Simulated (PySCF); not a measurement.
Computed structure and properties of La(amd)3

System: La(amd)3 (singlet); start: template (D3h). Method: PySCF 2.14.0, RKS BP86, La lcecp-1-SVP with ECP46, N def2-SVP, C def2-SVP, H def2-SVP; non-relativistic Hamiltonian with scalar-relativistic core potentials where named; density fitting; no spin-orbit coupling.

Input of the relaxation:

```python
mol = gto.M(atom='''
La     0.00000    -0.00000     0.00000
N      2.36138     0.00001     1.13500
N      2.36138     0.00001    -1.13500
C      3.04138     0.00001    -0.00000
H      4.14142     0.00002    -0.00000
H      2.86137     0.00001     2.02000
H      2.86137     0.00001    -2.02000
N     -1.18070     2.04501     1.13500
N     -1.18070     2.04501    -1.13500
C     -1.52070     2.63391     0.00000
H     -2.07073     3.58657     0.00000
H     -1.43070     2.47802     2.02000
H     -1.43070     2.47802    -2.02000
N     -1.18068    -2.04502     1.13500
N     -1.18068    -2.04502    -1.13500
C     -1.52068    -2.63392    -0.00000
H     -2.07069    -3.58659    -0.00000
H     -1.43067    -2.47803     2.02000
H     -1.43067    -2.47803    -2.02000''',
    basis={'La': 'lcecp-1-SVP', 'N': 'def2-SVP', 'C': 'def2-SVP', 'H': 'def2-SVP'},
    ecp={'La': 'lcecp-1-SVP'},
    charge=0, spin=0)
mf = dft.RKS(mol, xc='B88,P86')
mf.grids.atom_grid = (50, 194)  # f atoms: unpruned, at least (60, 302)
mf = mf.density_fit()  # fitting sets: La AutoAux, N def2-universal-JKFIT, C def2-universal-JKFIT, H def2-universal-JKFIT
mf.conv_tol = 1e-08; mf.max_cycle = 55
mf.kernel(dm0)  # dm0: converged density of the start geometry
# quasi-Newton relaxation in Cartesian coordinates to a largest gradient under 0.00045 Eh/bohr, steps kept in the point group
```

Run from Python with OMP_NUM_THREADS=4; the lines above give its settings. Where DIIS fails, smearing, a level shift and second-order steps follow.
It took 110 s on 4 threads of Arm Neoverse V1 (shared host), from the converged density of the start.

Course of the relaxation:

```
step  energy above end (eV)  largest force component within the symmetry (eV/Å)
   0                 0.2577                                               1.206
   1                 0.1067                                               0.439
   2                 0.0312                                               0.235
   3                 0.0079                                               0.160
   4                 0.0004                                               0.040
   5                 0.0001                                               0.013
   6                 0.0000                                               0.007
```

Relaxed geometry (D3h):

```xyz
19

La    0.0000    0.0000    0.0000
N     2.2757    0.0000    1.1489
N     2.2757    0.0000   -1.1489
C     2.9560    0.0000    0.0000
H     4.0762    0.0000    0.0000
H     2.8656    0.0000    1.9849
H     2.8656    0.0000   -1.9849
N    -1.1378    1.9708    1.1489
N    -1.1378    1.9708   -1.1489
C    -1.4780    2.5600    0.0000
H    -2.0381    3.5301    0.0000
H    -1.4328    2.4817    1.9849
H    -1.4328    2.4817   -1.9849
N    -1.1378   -1.9708    1.1489
N    -1.1378   -1.9708   -1.1489
C    -1.4780   -2.5600    0.0000
H    -2.0381   -3.5301    0.0000
H    -1.4328   -2.4817    1.9849
H    -1.4328   -2.4817   -1.9849
```

```csv
contact,Å
La1–N2 (amd),2.549
La1–N8 (amd),2.549
La1–N14 (amd),2.549
```

On the finer grid (75, 302):

```yaml
HOMO: -4.72 eV
LUMO: -0.68 eV
Dipole_about_the_centre_of_mass: 0.00 D
Set_of_Mulliken_populations_of_La1_outside_the_core_potential: s 2.31, p 6.34, d 1.30, f 0.07
D3_BJ_dispersion_energy_not_in_the_energies: -0.845 eV
```

```tsv
atom	Mulliken (e)	Löwdin (e)	spin (e)
La1	0.98	0.61	0.00
N2	-0.36	-0.22	0.00
N3	-0.36	-0.22	0.00
C4	0.11	0.07	0.00
H5	0.02	0.01	0.00
H6	0.13	0.08	0.00
H7	0.13	0.08	0.00
N8	-0.36	-0.22	0.00
N9	-0.36	-0.22	0.00
C10	0.11	0.07	0.00
H11	0.02	0.01	0.00
H12	0.13	0.08	0.00
H13	0.13	0.08	0.00
N14	-0.36	-0.22	0.00
N15	-0.36	-0.22	0.00
C16	0.11	0.07	0.00
H17	0.02	0.01	0.00
H18	0.13	0.08	0.00
H19	0.13	0.08	0.00
```

The large-core potential holds the 4f shell empty.

On the grid (50, 194), as all that follows. Harmonic modes: a minimum within the noise of the softest modes; lowest -24 cm⁻¹ (negative: unstable), highest 3518 cm⁻¹, zero-point energy 3.728 eV.

Taking off one amd (charge -1, singlet; the rest: singlet) in vacuum, both parts rigid, costs 8.67 eV; the small basis without counterpoise inflates it. Most of it is the attraction of opposite charges; other ways to part are cheaper, and one spin state was tried for the rest.

Rigid scan of amd along the line from its metal:

```csv
distance to the donors' midpoint (Å),energy (eV)
1.98,0.613
2.08,0.245
2.18,0.055
2.28,0.000
2.38,0.046
2.48,0.164
2.68,0.537
2.98,1.241
3.38,2.176
3.88,3.153
```

One start shape was tried, so this needn't be the lowest isomer.
